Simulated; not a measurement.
`CB(F)F` + `CC[CH2][SbH2]` → `FB(F)[CH2][SbH2]` + propane  (formal exchange of groups at a B–C bond)

Calculated with an electronic-structure code (gas phase, PBE0-D4/def2-TZVP geometries, no zero-point term in ΔE). CCSD(T)/CBS adds triple-zeta CCSD(T) − MP2 to the extrapolated MP2 energy (def2 sets, frozen cores). DFT in def2-TZVPP. def2 core potentials past Kr. For Sb outer-core shells are correlated without core-valence functions, which leaves a few kJ/mol of doubt a bond. Each species was taken in one conformer, which may not be the lowest.

| level | ΔE (kcal/mol) | difference from CCSD(T)/CBS |
| --- | --- | --- |
| r2SCAN-D4 | -4.0 | -0.8 |
| PBE | -3.9 | -0.7 |
| r2SCAN | -4.1 | -0.9 |
| PBE0 | -3.9 | -0.7 |
| CCSD/def2-TZVPP | -3.5 | -0.3 |
| CCSD(T)/def2-TZVPP | -3.4 | -0.2 |
| HF/def2-QZVPP | -4.1 | -0.9 |
| MP2/def2-QZVPP | -3.1 | 0.1 |
| SCS-MP2/def2-QZVPP | -3.3 | -0.1 |
| CCSD/CBS(def2) | -3.3 | -0.1 |
| CCSD(T)/CBS | -3.2 | 0 |

Largest T1 diagnostic among the species: 0.013.

In def2-TZVPP, CCSD(T) changes the Hartree–Fock value by +0.7 kcal/mol (the triples alone add +0.1 kcal/mol) and MP2 changes it by +1.0 kcal/mol.

CCSD(T)/CBS has its own doubt, a few kJ/mol and more with outer-core shells, so smaller differences from it don't rank the levels.

Wall-clock times of runs on species here (7 to 13 atoms): PBE0-D4/def2-TZVPP single point (4 runs), 1.1 to 4 s each; CCSD(T)/def2-TZVPP single point (4 runs), 23 s to 3.3 min each. They ran on 2 to 4 threads of Arm Neoverse V1 or Intel Xeon Platinum 8259CL (where recorded). Some hosts were shared, so the times are rough. The program was a development build.
